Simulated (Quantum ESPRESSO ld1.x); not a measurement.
Values are calculated unless marked as measured or tabulated.
Q: The aim is the radon ion Rn3+ in [Hg] 6p3. What will ld1.x (Quantum ESPRESSO 7.5) do with this input?

```
 &input
    zed=86.0,
    iswitch=1,
    rel=3,
    lsd=1,
    dft='PW',
    config='[Hg] 6p3',
    prefix='ld1',
    max_out_wfc=37,
    file_charge='ld1.rho',
 /
```

A: Refused. The program stops in ld1_readin with "wrong rel": rel takes 0, 1 or 2.

Output (excerpt):

```
     Program LD1 v.7.5 starts

 %%%%%%%%%%%%%%%%%%%%%%%%%%%%%%%%%%%%%%%%%%%%%%%%%%%%%%%%%%%%%%%%%%%%%%%%%%%%%%
     Error in routine ld1_readin (1):
     wrong rel
 %%%%%%%%%%%%%%%%%%%%%%%%%%%%%%%%%%%%%%%%%%%%%%%%%%%%%%%%%%%%%%%%%%%%%%%%%%%%%%

     stopping ...
```

Run on one thread of a shared host, so times are rough (Intel(R) Xeon(R) Processor @ 2.60GHz): 0.48 s of CPU time, 0.49 s wall.
